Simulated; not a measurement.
Pa54+, 37 electrons, occupied as [Kr] 4d1.

All-electron calculation, scalar-relativistic Kohn-Sham, r2SCAN, spin-polarised, spherical densities, finite nucleus; open shells are filled with parallel spins first (spin-orbit coupling, left out, can overturn this in heavy ions); meta-GGA in the generalised Kohn-Sham scheme; Fermi nuclear charge, rms radius 5.6995 fm. Program: a radial shooting solver on a logarithmic mesh with Libxc functionals.

Energy parts (hartree):
part                       energy
total                 -24973.2150
kinetic                29568.4355
electron-nucleus      -58836.8187
Hartree                 4638.8091
exchange-correlation    -343.6409

Orbitals (lengths in bohr, moments of r in powers of bohr; <r^-3> diverges for s and p1/2; r(max) is where P^2 peaks):
| orbital | occ. | eigenvalue (hartree) | <r^-3> | <r> | r(max) | <r^2> |
|---|---|---|---|---|---|---|
| 1s up | 1 | -4261.615 | - | 0.01388 | 0.008288 | 0.0002702 |
| 1s down | 1 | -4261.615 | - | 0.01388 | 0.008288 | 0.0002702 |
| 2s up | 1 | -882.6131 | - | 0.05821 | 0.04909 | 0.004032 |
| 2s down | 1 | -882.5258 | - | 0.05820 | 0.04909 | 0.004032 |
| 2p up | 3 | -754.2802 | 45450 | 0.05406 | 0.04182 | 0.003582 |
| 2p down | 3 | -754.2074 | 45460 | 0.05406 | 0.04182 | 0.003581 |
| 3s up | 1 | -299.1803 | - | 0.1483 | 0.1380 | 0.02516 |
| 3s down | 1 | -299.1527 | - | 0.1483 | 0.1380 | 0.02516 |
| 3p up | 3 | -263.0024 | 11390 | 0.1515 | 0.1401 | 0.02661 |
| 3p down | 3 | -262.9671 | 11390 | 0.1515 | 0.1401 | 0.02660 |
| 3d up | 5 | -232.0238 | 1280 | 0.1373 | 0.1142 | 0.02191 |
| 3d down | 5 | -231.9563 | 1279 | 0.1372 | 0.1143 | 0.02190 |
| 4s up | 1 | -140.7915 | - | 0.2976 | 0.2933 | 0.09960 |
| 4s down | 1 | -140.5778 | - | 0.2976 | 0.2932 | 0.09964 |
| 4p up | 3 | -127.4073 | 3846 | 0.3106 | 0.3070 | 0.1092 |
| 4p down | 3 | -127.1971 | 3842 | 0.3107 | 0.3070 | 0.1092 |
| 4d up | 1 | -114.9855 | 428.8 | 0.3076 | 0.3009 | 0.1081 |
| 4d down | 0 | -114.7713 | 429.0 | 0.3076 | 0.3008 | 0.1082 |

The highest occupied level is 4d up at -3128.9 eV. The spin density at the nucleus is -28.91 e/bohr^3 (1s -2.08, 2s -51.02, 3s 10.85, 4s 13.33).

The calculation behind this took 0.29 s on one thread (processor not recorded).
